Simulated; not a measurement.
Task: All-electron atom: the plutonium ion Pu42+ in [Kr] 4d10 4f6. Calculated with a radial shooting solver on a logarithmic mesh with Libxc functionals: scalar-relativistic Kohn-Sham, PBE, spin-polarised, spherical densities, finite nucleus; open shells are filled with parallel spins first (spin-orbit coupling, left out, can overturn this in heavy ions); Fermi nuclear charge, rms radius 5.8948 fm. Some entries of the table are withheld. Estimate them.

orbital  occ.  eigenvalue (hartree)  r(max) (bohr)
1s down     1             -4553.279       0.007817
1s up       1             -4553.278       0.007817
2s up       1             -909.6530        0.04673
2s down     1             -909.6394        0.04673
2p up       3             -761.6057        0.04015
2p down     3             -761.5932        0.04015
3s up       1             -277.5525         0.1322
3s down     1             -277.1929         0.1322
3p up       3             -236.5338         0.1354
3p down     3             -236.1497         0.1353
3d up       5             -202.2586         0.1107
3d down     5             -201.9619         0.1106
4s up       1             -113.1653         0.2884
4s down     1             -112.6607         0.2886
4p up       3             -98.99790         0.3065
4p down     3             -98.53461         0.3067
4d up       5             -85.63011            (1)
4d down     5             -85.16736            (2)
4f up       6             -72.61270            (3)
4f down     0             -72.05919            (4)
5s up       0                   (5)         0.5435
5s down     0                   (6)         0.5448
5p up       0             -54.20973         0.5822
5p down     0             -54.01191         0.5836

Result: 
(1) 4d up r(max) (bohr): 0.3049
(2) 4d down r(max) (bohr): 0.3052
(3) 4f up r(max) (bohr): 0.2551
(4) 4f down r(max) (bohr): 0.2558
(5) 5s up eigenvalue (hartree): -60.05915
(6) 5s down eigenvalue (hartree): -59.83477

Run time: the run behind this took 0.21 s of wall time on one thread (processor not recorded).
